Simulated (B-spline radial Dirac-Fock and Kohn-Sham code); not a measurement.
The computed values come from a B-spline atomic structure program: ΔSCF Dirac-Fock with Breit, self-energy and vacuum polarisation, finite nucleus, configuration average. Free neutral atoms.

Q: Order these X-ray lines by photon energy, lowest first.
A. At Lγ6
B. Tl Lβ4
C. Fm Lα1
D. Bi Lβ7
E. Fm Lβ7
F. No Lβ2

A: B (11932.5 eV), D (13250.6 eV), C (16372.2 eV), A (16736.2 eV), E (20409.3 eV), F (20775.7 eV).
